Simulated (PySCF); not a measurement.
A PySCF script (with the pyscf-properties extension) for the NMR shieldings of `C#C[C@@H](CF)[Si](F)(P)P`, C$_{4}$H$_{8}$F$_{2}$P$_{2}$Si, on a GFN2-xTB geometry:

```python
import basis_set_exchange as bse
import numpy as np
from pyscf import gto, dft
from pyscf.prop import nmr

atoms = """
C    -1.997672    0.794980    1.577421
C    -1.353561    0.766106    0.568775
C    -0.521565    0.710633   -0.609989
C     0.331868    1.966507   -0.743266
F     1.262638    2.038327    0.267816
Si    0.557750   -0.901168   -0.602735
F     1.376592   -0.744667   -2.004401
P     2.138124   -1.226164    0.969432
P    -0.897542   -2.587491   -0.946980
H    -2.587545    0.838948    2.443297
H    -1.170299    0.668110   -1.491903
H    -0.272930    2.877307   -0.672476
H     0.892876    1.952823   -1.682120
H     1.233830   -1.194213    2.022492
H     2.472732    0.105206    1.124057
H    -1.462320   -2.484893    0.312158
H    -0.009974   -3.568322   -0.541489
"""
names = dict.fromkeys(["C", "F", "Si", "P", "H"], "pcSseg-1")
basis = {el: gto.basis.parse(bse.get_basis(n, elements=[el], fmt="nwchem")) for el, n in names.items()}
mol = gto.M(atom=atoms, basis=basis, charge=0, verbose=0)
mf = dft.RKS(mol, xc="PBE0")
mf.grids.level = 2
mf.grids.alignment = dft.numint.BLKSIZE   # the property module wants whole blocks of grid points
mf.conv_tol = 1e-9
mf.kernel()

calc = nmr.RKS(mf)   # GIAO
C = mf.mo_coeff
Co = C[:, mf.mo_occ > 0]
resp = mf.gen_response(singlet=True, hermi=2)
def vind(x):   # induced exchange potential for any number of trial vectors
    d = np.einsum("pi,xij,qj->xpq", C, 2 * x.reshape(-1, C.shape[1], Co.shape[1]), Co, optimize=True)
    return np.einsum("xpq,pi,qj->xij", resp(d - d.transpose(0, 2, 1)), C, Co, optimize=True).ravel()
mo1, _ = nmr.rhf.solve_mo1(calc, with_cphf=vind)
sigma = calc.kernel(mo1)
for i, s in enumerate(sigma):   # ppm
    print("%2d %-2s %9.2f" % (i, mol.atom_pure_symbol(i), np.trace(s) / 3))
```

Problem. Give the expected output.

Solution. 
```
 0 C     107.97
 1 C     100.73
 2 C     155.35
 3 C      99.83
 4 F     419.96
 5 Si    286.71
 6 F     360.59
 7 P     584.37
 8 P     595.77
 9 H      30.14
10 H      29.44
11 H      26.53
12 H      26.58
13 H      30.03
14 H      29.36
15 H      30.26
16 H      30.32
```

These numbers come from an equivalent density-fitted implementation of the same equations, which agrees with the script to about 0.01 ppm for H and up to a few tenths of a ppm for heavy atoms, so last digits may differ.

Problem. Turn these shieldings into chemical shifts. References, each an isolated molecule treated in the same way: 13C (σ = 186.93 ppm) and 29Si (σ = 349.16 ppm) and 1H (σ = 31.72 ppm) vs TMS; CFCl3 for 19F (σ = 170.95 ppm); 31P (σ = 318.38 ppm) vs H3PO4.

Solution. Averaging equivalent atoms: C 3: 87.1; C 1: 86.2; C 0: 79.0; C 2: 31.6; F 6: -189.6; F 4: -249.0; Si 5: 62.5; P 7: -266.0; P 8: -277.4; H 11: 5.18; H 12: 5.14; H 10: 2.28; H 13/14: 2.02; H 9: 1.58; H 15/16: 1.42 ppm. Unscaled 19F shifts against computed CFCl3 carry errors that often reach 10 to 50 ppm. Experimental scales use liquid or dissolved standards, which lie at an offset from isolated H3PO4.

Size and cost of the density-fitted run: 214 basis functions, 81 s wall time on 1 thread of an Arm Neoverse N1, shared host; peak memory 1.1 GiB.
